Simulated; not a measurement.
Basis sets compared for Mo(CO)6 (MoC₆O₆). Total charge 0; singlet. Geometry PBE-D4/def2-SVP. The program on 4 threads of Arm Neoverse V1 on a shared host; times are rough, and most runs start from earlier orbitals.

```xyz
13

Mo   -0.001    0.000    0.000
C    -1.518    1.248    0.610
O    -2.370    1.949    0.959
C     1.516   -1.251   -0.603
O     2.369   -1.957   -0.938
C    -1.080   -0.504   -1.678
O    -1.682   -0.788   -2.624
C     1.087    0.505    1.670
O     1.702    0.790    2.608
C    -0.871   -1.553    1.030
O    -1.362   -2.426    1.609
C     0.863    1.556   -1.031
O     1.347    2.432   -1.612
```

In the def2 sets Mo takes a core potential; there is no spin–orbit coupling.

Binding counts from free atoms (Mo septet, C triplet, O triplet) in the same basis, without a counterpoise term.

| level | functions | energy (Eh) | HOMO (eV) | LUMO (eV) | binding per atom (eV) | wall time |
| --- | --- | --- | --- | --- | --- | --- |
| PBE-D4/def2-SVP | 199 | -747.1804 | -6.38 | -2.75 | 6.45 | 4.3 s |
| PBE0-D4/def2-SVP | 199 | -747.0748 | -7.33 | -1.94 | 6.03 | 6.5 s |

Question: Estimate the rows for PBE-D4/def2-TZVP (with forces), PBE0-D4/def2-TZVP (with forces).

Answer: 
| level | functions | energy (Eh) | HOMO (eV) | LUMO (eV) | binding per atom (eV) | wall time |
| --- | --- | --- | --- | --- | --- | --- |
| PBE-D4/def2-TZVP (with forces) | 412 | -747.9879 | -6.52 | -2.93 | 6.34 | 12 s |
| PBE0-D4/def2-TZVP (with forces) | 412 | -747.8846 | -7.39 | -2.05 | 5.94 | 29 s |
